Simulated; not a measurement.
Reactions of `Br[SiH2]Br`.

Program: an electronic-structure code. Geometries: PBE0-D4/def2-TZVP. ΔE: electronic, gas phase. CCSD(T)/CBS is the MP2 limit (def2-TZVPP, def2-QZVPP) plus CCSD(T) − MP2 in def2-TZVPP, frozen cores. This one scheme is used for every species. Functionals use def2-TZVPP. For Br, Ge, Se outer-core shells are correlated without core-valence functions, which leaves a few kJ/mol of doubt a bond. Scalar relativity is left out up to krypton. One conformer a species, not always the lowest.

```
                                                                 reaction  CCSD(T)/CBS(def2) (eV)
                         `Br[SiH2]Br` + silanol → `[SiH3]O[SiH2]Br` + HBr                   -0.28
                             `Br[SiH2]Br` + `C#CO` → `C#CO[SiH2]Br` + HBr                       ?
                                     `Br[SiH2]Br` + H₂ → `[SiH3]Br` + HBr                    0.77
                      `Br[SiH2]Br` + `CC(F)Br` → `C[SiH2]Br` + `FC(Br)Br`                    1.40
                                            `Br[SiH2]Br` → Br₂ + `[SiH2]`                    5.33
               `Br[SiH2]Br` + `CB(F)[SiH3]` → `[SiH3][SiH](Br)Br` + `CBF`                       ?
                `Br[SiH2]Br` + `[NH2][AlH2]` → `[AlH2][NH][SiH2]Br` + HBr                    0.24
`Br[SiH2]Br` + `[OH][GeH2][C]1=CN1` → `Br[SiH2]C1=CN1` + `[OH][GeH2][Br]`                   -0.12
                              `Br[SiH2]Br` + H₂Se → `[SeH][SiH2]Br` + HBr                    0.29
                  `Br[SiH2]Br` + `[OH][AlH2]` → `[AlH2][O][SiH2]Br` + HBr                       ?
```

Q: Fill in the missing values. (An estimate is asked.)

A: The calculation gave: `Br[SiH2]Br` + `C#CO` → `C#CO[SiH2]Br` + HBr: 0.00 eV; `Br[SiH2]Br` + `CB(F)[SiH3]` → `[SiH3][SiH](Br)Br` + `CBF`: -0.34 eV; `Br[SiH2]Br` + `[OH][AlH2]` → `[AlH2][O][SiH2]Br` + HBr: -0.33 eV.

Largest T1 diagnostic: 0.014, for `[SiH2]`.

Wall times of runs on species here (2 to 10 atoms): PBE0-D4/def2-TZVPP single point (25 runs), 0.05 to 5 s each on 2 to 4 threads; PBE0-D4/def2-TZVP vibrational analysis (23 runs), 0.15 s to 3.1 min each on 2 to 4 threads, plus one NVIDIA H100 GPU for one of the runs. They ran on various AMD EPYC, Arm Neoverse and Intel Xeon processors (where recorded). Some hosts and some GPUs were shared, and the program was a development build.
